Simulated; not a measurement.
GeH3(NHEt) (C2H9GeN). Total charge 0; singlet. Geometry r2SCAN-D4/def2-SVP, basis def2-TZVP.

```csv
run,HOMO (eV),LUMO (eV)
A,-5.27,-0.24
B,-6.41,0.31
C,-6.23,0.21
D,-6.05,0.47
E,-8.02,1.46
F,-9.37,2.72
```

LC-ωPBE has ω = 0.4 bohr⁻¹. B3LYP takes the VWN-RPA correlation. HSE06 is defined as in plane-wave codes, on full-range PBE exchange.

**Question.** The runs used B3LYP, CAM-B3LYP, HSE06, LC-ωPBE, PBE, r2SCANh. Estimate which is which.

**Answer.** A PBE (0 % exact exchange); B B3LYP (20 % exact exchange); C HSE06 (range-separated); D r2SCANh (10 % exact exchange); E CAM-B3LYP (range-separated); F LC-ωPBE (range-separated). Exact exchange lowers occupied and raises empty levels; among semilocal functionals meta-GGAs tend to open the gap a little, and such runs are hard to tell apart. The gap grows from 5.03 eV (PBE) to 12.08 eV (LC-ωPBE).

Run times: 6 timed runs behind this (inputs of 13 atoms) took 0.85 to 1.9 s of wall time each (median 1.4 s), on 4 threads of Intel Xeon 6975P-C. Among them: LC-wPBE/def2-TZVP single point, 1.3 s. The hosts were shared, and the program was a development build.
